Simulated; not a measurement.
Results of a calculation; reference values are marked as such.
These are the eigenvalues of the occupied orbitals of an atom or ion with whole-number occupations (hartree). Code: a radial shooting solver on a logarithmic mesh with Libxc functionals. Model: non-relativistic Kohn-Sham, PBE, spin-polarised, spherical densities, point nucleus.

| orbital | eigenvalue |
|---|---|
| 1s up | -4481.486 |
| 1s down | -4481.486 |
| 2s up | -792.0274 |
| 2s down | -792.0267 |
| 2p up | -768.7473 |
| 2p down | -768.7468 |
| 3s up | -205.6307 |
| 3s down | -205.6230 |
| 3p up | -193.9997 |
| 3p down | -193.9925 |
| 3d up | -172.2644 |
| 3d down | -172.2591 |
| 4s up | -54.28973 |
| 4s down | -54.28669 |
| 4p up | -48.73775 |
| 4p down | -48.73451 |
| 4d up | -38.33643 |
| 4d down | -38.33259 |
| 4f up | -23.77730 |
| 4f down | -23.77132 |
| 5s up | -11.91084 |
| 5s down | -11.88776 |
| 5p up | -9.63311 |
| 5p down | -9.60944 |
| 5d up | -5.57960 |
| 5d down | -5.55491 |
| 6s up | -1.68833 |
| 6s down | -1.67289 |
| 6p up | -1.07919 |
| 6p down | -1.06515 |
| 5f up | -0.77717 |
| 5f down | -0.75346 |
| 7s up | -0.30218 |

Which element is it, and in what charge state? The configuration may be excited. Open shells, if any, are filled with parallel spins first.

Answer. Z = 101, mendelevium, charge +1: Md+ in [Rn] 5f13 7s1. The list shows which subshells hold electrons but not how many an open one holds; the 1s level, -4481.5 hartree, gives Z - s = 94.7 by -(Z - s)^2/2, which with screening narrows Z to a few neighbours, and the depths of the outer levels then fix element, charge and occupations together.

Cost: the run behind this took 0.39 s of wall time on one thread (processor not recorded).
